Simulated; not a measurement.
Consider the substitution at a C–In bond: `F[CH2][InH][SiH3]` + `C[SiH2]N` → `C[SiH2]NCF` + `[SiH3][InH2]`.

Calculated with an electronic-structure code (gas phase, PBE0-D4/def2-TZVP geometries, no zero-point term in ΔE). CCSD(T)/CBS adds triple-zeta CCSD(T) − MP2 to the extrapolated MP2 energy (def2 sets, frozen cores). Functionals use def2-TZVPP. B3LYP here is the variant with VWN-RPA as its local correlation; programs differ in this. Elements past krypton have def2 core potentials. For In outer-core shells are correlated without core-valence functions, which leaves a few kJ/mol of doubt a bond. One conformer a species, not always the lowest.

(1) Is it downhill or uphill in electronic energy at CCSD(T)/CBS, and by how much? (Best estimate.)

(2) What do these levels give: PBE-D4, PBE0-D4, B3LYP-D4, ωB97M-V, PBE, PBE0, B3LYP, HF/def2-TZVPP, MP2/def2-TZVPP, CCSD/def2-TZVPP, HF/CBS(def2), MP2/CBS(def2)? (Estimate.)

Largest T1 diagnostic among the species: 0.014.

## Answers

(1) The calculation gave: Downhill: ΔE = -0.03 eV.

(2) Computed: PBE-D4 -0.08, PBE0-D4 -0.12, B3LYP-D4 -0.10, ωB97M-V -0.11, PBE -0.05, PBE0 -0.09, B3LYP -0.05, HF/def2-TZVPP -0.19, MP2/def2-TZVPP -0.05, CCSD/def2-TZVPP -0.09, HF/CBS(def2) -0.18, MP2/CBS(def2) 0.00 eV.

The D4 term adds −0.05 eV with B3LYP and −0.02 eV with PBE0; it sums over pairs of atoms, weighted by their polarisabilities, and B3LYP, whose exchange is more repulsive, gets the larger term. In def2-TZVPP, CCSD(T) changes the Hartree–Fock value by +0.11 eV (the triples alone add +0.01 eV) and MP2 changes it by +0.14 eV.

Wall times of runs on species here (7 to 13 atoms): PBE-D4/def2-TZVPP single point (4 runs), 1.3 to 3.1 s each; B3LYP-D4/def2-TZVPP single point (4 runs), 2.1 to 6 s each; PBE0-D4/def2-TZVP relaxation (4 runs), 11 s to 1.7 min each; CCSD(T)/def2-TZVPP single point (4 runs), 17 s to 4.9 min each. They ran on 2 to 4 threads of Arm Neoverse V1 or Arm Neoverse V2 (where recorded). Some hosts were shared, so the times are rough. The program was a development build.
